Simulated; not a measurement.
BF$_{2}$, charge +1, singlet, at a GFN2-xTB geometry (a state made from the parent by changing its charge); CCSD(T)/6-31G** in the program.

The input:
Input:
```yaml
crystal:
  periodic: [false, false, false]
  atoms:
    - {symbol: F, position_ang: [-0.00000000, -0.00000000, -1.21895791]}
    - {symbol: B, position_ang: [0.00000000, 0.00000000, 0.00000000]}
    - {symbol: F, position_ang: [0.00000000, 0.00000000, 1.21895791]}
basis:
  gaussian:
    orbitals: 6-31G__.json
total_charge: 1
magnetization: {spin_polarized: false}
correlation: {method: ccsd_t}
```
The basis file holds 6-31G** in the JSON format of the Basis Set Exchange.

### Question
Write the output that the program gives for this input, abridged.

### Answer

```
Functional definition: HF
393 factors; integrals over basis functions are off by at most 6.9e-4 eV
mean field evaluation 1: about -6071.7256 eV, gradient 5.7e1 eV
mean field evaluation 2: about -6071.7327 eV, gradient 5.7e1 eV
mean field evaluation 4: about -6076.5898 eV, gradient 1.4e0 eV
mean field evaluation 8: about -6076.5983 eV, gradient 6.3e-4 eV
mean field evaluation 16: about -6076.5982 eV, gradient 1.1e-1 eV
mean field -6076.59829651 eV, -223.3108685305 hartree, gradient 3.2e-6 eV, S^2 0.000000; 0 other end points of the search recorded, 0 dependent functions left out
3 core orbitals not correlated
reference -6076.59829651 eV, -223.3108685305 hartree; 8, 8 occupied and 34, 34 virtual orbitals, 393 factors
second order -10.91702382 eV of doubles, -0.00000000 eV of singles
cycle   1  -10.61451862 eV  change    3.0e-1 eV  update   9.5e-2
cycle   2  -10.90897551 eV  change   -2.9e-1 eV  update   2.6e-2
cycle   3  -10.97373531 eV  change   -6.5e-2 eV  update   1.4e-2
cycle   4  -10.96811040 eV  change    5.6e-3 eV  update   1.8e-3
cycle   5  -10.96600291 eV  change    2.1e-3 eV  update   5.3e-4
cycle   6  -10.96609274 eV  change   -9.0e-5 eV  update   1.5e-4
cycle   7  -10.96599565 eV  change    9.7e-5 eV  update   3.4e-5
cycle   8  -10.96597321 eV  change    2.2e-5 eV  update   1.2e-5
cycle   9  -10.96598586 eV  change   -1.3e-5 eV  update   2.6e-6
perturbative correction -0.25969374 eV, -0.0095435690 hartree
Total energy: -6087.82397611 eV, -223.7234046469 hartree
```
